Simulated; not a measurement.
Values are calculated unless marked as measured or tabulated.
Q: These are the eigenvalues of the occupied orbitals of an atom or ion with whole-number occupations (hartree). Code: a radial shooting solver on a logarithmic mesh with Libxc functionals. Model: scalar-relativistic Kohn-Sham, LDA (Slater exchange, Perdew-Wang correlation), spin-polarised, spherical densities, finite nucleus; Fermi nuclear charge, rms radius of each element as measured or else 0.836 A^(1/3) + 0.57 fm.

orbital  eigenvalue
1s up     -5790.338
1s down   -5790.333
2s up     -1138.789
2s down   -1138.787
2p up     -898.0555
2p down   -898.0531
3s up     -299.2128
3s down   -299.2104
3p up     -234.1603
3p down   -234.1579
3d up     -188.1315
3d down   -188.1292
4s up     -82.29966
4s down   -82.29627
4p up     -61.16651
4p down   -61.16276
4d up     -43.63549
4d down   -43.63148
4f up     -26.35642
4f down   -26.35257
5s up     -20.34505
5s down   -20.33846
5p up     -13.45568
5p down   -13.44753
5d up      -7.32245
5d down    -7.31033
6s up      -3.91308
6p up      -2.24315
6p down    -2.22004
5f up      -1.72616
5f down    -1.70691
7s up      -0.91479
7s down    -0.90142
6f up      -0.25363

Which element is it, and in what charge state? The configuration may be excited. Open shells, if any, are filled with parallel spins first.

A: Z = 104, rutherfordium, charge +2: Rf2+ in [Xe] 4f14 5d10 5f14 6s1 6p6 7s2 6f1. The list shows which subshells hold electrons but not how many an open one holds; the 1s level, -5790.3 hartree, gives Z - s = 107.6 by -(Z - s)^2/2, which with screening and relativity narrows Z to a few neighbours, and the depths of the outer levels then fix element, charge and occupations together.

The run behind this took 0.35 s of wall time on one thread (processor not recorded).
